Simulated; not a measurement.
Two isomers of CH6BFOSi: A = `OC([SiH3])BF`, B = `FCOB[SiH3]`.

Calculated with an electronic-structure code (gas phase, PBE0-D4/def2-TZVP geometries, no zero-point term in ΔE). CBS: MP2 limit from def2 TZ/QZ plus the TZ coupled-cluster correction, frozen cores. DFT in def2-TZVPP. B3LYP here is the variant with VWN-RPA as its local correlation; programs differ in this. One conformer a species, not always the lowest.

**Question.** Which isomer does CCSD(T)/CBS put lower? Give the gap. (Best estimate.)

**Answer.** Computed: A, by 17.3 kcal/mol.

**Question.** Give E(B) − E(A) in kcal/mol with CCSD(T)/def2-TZVPP, HF/def2-TZVPP, B2PLYP, PBE-D4, CCSD/def2-TZVPP, B3LYP-D4, PBE0-D4. (An estimate is asked.)

**Answer.** Computed: CCSD(T)/def2-TZVPP 16.2, HF/def2-TZVPP 14.1, B2PLYP 16.6, PBE-D4 16.0, CCSD/def2-TZVPP 16.2, B3LYP-D4 16.0, PBE0-D4 16.3. None reverses the order clearly.

Largest T1 diagnostic: 0.014.

In def2-TZVPP, CCSD(T) changes the Hartree–Fock value by +2.2 kcal/mol (the triples alone add +0.0 kcal/mol) and MP2 changes it by +4.9 kcal/mol.

Wall times of runs on species here (11 atoms): PBE-D4/def2-TZVPP single point (2 runs), 1.9 to 2.3 s each; PBE0-D4/def2-TZVP vibrational analysis, 2.7 min. They ran on 4 threads of Arm Neoverse V1 or virtual AMD Turin. The hosts were shared, and the program was a development build.
